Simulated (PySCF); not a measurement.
Structure problem from calculated spectra and properties.

Elements present: Br, C and H. Monoisotopic mass: 341.6890 u.

- UV, first state: lowest singlet excitation: 5.59 eV (222 nm, f = 0.017) [TDDFT wB97X-D/def2-SVPD]
- Polarisability: 108.7 au [wB97X-D/def2-SVPD]
- 1H NMR: chemical shifts (computed TMS as zero) by class: 6.60 (2 H) ppm [GIAO KT3/pcSseg-2]
- Dipole: 1.32 D [wB97X-D/def2-SVPD]
- 13C NMR: chemical shifts (computed TMS as zero) by class: 91.5 (2 C) ppm [GIAO KT3/pcSseg-2]
- NMR, other nuclei: isotropic shieldings of nuclei other than C and H, by class: 1832 (4 Br) ppm [GIAO KT3/pcSseg-2]
- Valence photoelectron: vertical ionisation energy: 10.32 eV [ΔSCF wB97X-D/def2-SVPD]
- Rotational structure: rotational constants A, B, C: 0.693, 0.451, 0.377 GHz [PBE0-D3(BJ)/def2-SVP]

Electronic properties: PySCF, gas phase, density fitting. Levels stand in brackets. Geometry: PBE0-D3(BJ)/def2-SVP, one conformer, isolated molecule. The calculation is non-relativistic and has no spin–orbit coupling, an omission that weighs most on bromine. NMR values are class means; diastereotopic atoms form classes of their own.

Task: Which formula fits the mass and the elements?

Result: C2H2Br4 (calculated 341.6890). No other formula that holds each of these elements comes within 0.0003 u with a fitting electron parity and a possible valence count.

Task: Propose a structure and show how it fits.

Result: Numbering: `[Br:1][CH:2]([Br:3])[CH:4]([Br:5])[Br:6]`. Its formula, C2H2Br4, gives 0 degrees of unsaturation, so no ring and no π bond. 2 carbons fall into 1 class: sp3 C–Br carbon [C2/C4] (91.5 ppm, 2 C). All hydrogens form one class (6.60 ppm): methine hydrogen. The other shieldings belong to: 1832 ppm, alkyl bromine [Br1/Br3/Br5/Br6]. The first electron is taken from the HOMO, whose largest Löwdin shares are 0.26 on each of 2 atoms of one kind (alkyl bromine) and 0.22 on each of 2 atoms of one kind (alkyl bromine). The optimised geometry has point group C2 and is an asymmetric top. Structure: `BrC(Br)C(Br)Br` (1,1,2,2-tetrabromoethane). The assignments are read from this structure; whether some other isomer fits the data as well wasn't checked. NMR values of atoms bound to Br lack the spin–orbit term that these neighbours bring.

Shape of the structure used: `[Br:1][CH:2]([Br:3])[CH:4]([Br:5])[Br:6]`: Br1–C2–C4–Br5 -67°.

Wall-clock times with 8 atoms in the input: KT3/pcSseg-2 NMR shielding, 2.5 min; PBE0-D3(BJ)/def2-SVP geometry optimisation, 3.1 min; TDDFT wB97X-D/def2-SVPD, 4.6 min. They ran on one thread (processor not recorded). The times give a sense of scale, and aren't a controlled comparison.
